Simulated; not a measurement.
Spin states of [CuH]+, started from a rough parent molecule geometry. Each multiplicity (2, 4) was relaxed separately from this start (or a copy with other small noise):

```xyz
2

Cu     0.3926     0.1050    -0.5800
H     -0.3926    -0.1050     0.5800
```

Charge 1. Energies are electronic, without zero-point terms. Only these multiplicities were tried. The multiplicity alone is fixed; the spatial state is the one that the search reached.

Results with B3LYP (VWN5)/def2-TZVP (unrestricted):

```
state    ΔE (kcal/mol)  <S²>  point group                                                            bonding  Hessian
-------  -------------  ----  -----------  -----------------------------------------------------------------  -------
doublet            0.0  0.76          C∞v                                                         same bonds  minimum
quartet           94.8  3.75          C∞v  complex of Cu + H (closest contact Cu···H 3.2 Å, total charge +1)  minimum
```

- doublet: Bonds (Å): Cu1–H2 1.510.
- quartet: Shortest distance (Å): Cu1···H2 3.17.

quartet: Which piece holds the charge and spin is not read from the run.
